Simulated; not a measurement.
A set of 12 reactions (hydrogenolysis), with CCSD(T)/CBS values in kJ/mol:

```
                                               reaction      ΔE
    `F[CH2][AlH][SiH3]` + H₂ → `[CH3][AlH][SiH3]` + H–F  -141.6
                    `OC1(F)C=C1` + H₂ → `OC1C=C1` + H–F   -64.4
      `[OH][Al]([SH])[SH]` + H₂ → `[SH][AlH][SH]` + H₂O   111.0
            `OC1=C[SiH]1Cl` + H₂ → `Cl[SiH]1C=C1` + H₂O   -77.7
     `O[SiH](O)O[SiH2]F` + H₂ → `O[SiH2]O[SiH2]F` + H₂O   100.1
                          `OCB(O)O` + H₂ → `OBCO` + H₂O   120.0
                    `F/C=C(/F)I` + H₂ → `F/C=C\I` + H–F  -132.2
                      `C=NC(=C)C` + H₂ → `C=CN=C` + CH₄   -55.6
           `C[SiH](F)N=C=O` + H₂ → `O=C=N[SiH2]F` + CH₄   -10.6
`[SiH3][NH][AlH][SeH]` + H₂ → `[AlH2][SeH]` + `N[SiH3]`    89.1
 `[CH3][In]([CH3])[CH3]` + H₂ → `[CH3][InH][CH3]` + CH₄   -40.8
        `CC[O][SnH2][CH3]` + H₂ → `[CH3][SnH3]` + `CCO`    10.1
```

Program: an electronic-structure code. Geometries: PBE0-D4/def2-TZVP. ΔE: electronic, gas phase. CCSD(T)/CBS adds triple-zeta CCSD(T) − MP2 to the extrapolated MP2 energy (def2 sets, frozen cores). This one scheme is used for every species. Double bonds are as drawn, so ΔE can hold a change between cis and trans. DFT in def2-TZVPP. def2 core potentials past Kr. For I, In, Se, Sn outer-core shells are correlated without core-valence functions, which leaves a few kJ/mol of doubt a bond. Scalar relativity is left out up to krypton. One conformer a species, not always the lowest.

**Question.** Give the mean, mean absolute and largest difference (level minus CCSD(T)/CBS, kJ/mol) for: PBE-D4, r2SCAN-D4, PBE0-D4, ωB97X-V, PBE, PBE0, MP2/def2-TZVPP, SCS-MP2/def2-TZVPP, CCSD/def2-TZVPP, CCSD(T)/def2-TZVPP, HF/def2-QZVPP, SCS-MP2/def2-QZVPP, HF/CBS(def2), MP2/CBS(def2). (Best estimate.)

**Answer.** Computed: 
| level | mean | mean absolute | largest |
| --- | --- | --- | --- |
| PBE-D4 | 5.0 | 9.6 | 26.2 |
| r2SCAN-D4 | 7.5 | 9.5 | 21.9 |
| PBE0-D4 | 0.2 | 7.4 | 16.2 |
| ωB97X-V | 3.0 | 7.9 | 17.2 |
| PBE | 1.0 | 11.6 | 23.4 |
| PBE0 | -3.3 | 9.8 | -22.1 |
| MP2/def2-TZVPP | 2.8 | 4.7 | 7.8 |
| SCS-MP2/def2-TZVPP | 0.6 | 2.2 | -5.0 |
| CCSD/def2-TZVPP | -3.7 | 4.0 | -14.6 |
| CCSD(T)/def2-TZVPP | 0.0 | 2.8 | -9.0 |
| HF/def2-QZVPP | -12.3 | 14.1 | -31.7 |
| SCS-MP2/def2-QZVPP | 0.5 | 1.6 | 4.4 |
| HF/CBS(def2) | -12.3 | 14.1 | -31.6 |
| MP2/CBS(def2) | 2.8 | 6.0 | 8.4 |

The largest T1 diagnostic in the set is 0.015, for `O=C=N[SiH2]F` (customary mark 0.02).

CCSD(T)/CBS is a level of theory with its own doubt, and the functionals carry their triple-zeta basis error, so these figures describe this set and don't rank the functionals.

Wall times of runs on species here (2 to 15 atoms): PBE-D4/def2-TZVPP single point (30 runs), 0.1 to 16 s each on 2 to 4 threads, plus one NVIDIA H100 GPU for one of the runs; r2SCAN-D4/def2-TZVPP single point (30 runs), 0.2 to 20 s each on 2 to 4 threads, plus one NVIDIA H100 GPU for one of the runs; MP2/def2-QZVPP single point (24 runs), 4.7 to 55 s each on 2 to 4 threads, plus one NVIDIA H100 GPU for one of the runs; PBE0-D4/def2-TZVP vibrational analysis (25 runs), 0.15 s to 6 min each on 2 to 4 threads. They ran on various AMD EPYC, Arm Neoverse and Intel Xeon processors (where recorded). Some hosts and some GPUs were shared with other jobs. The program was a development build.
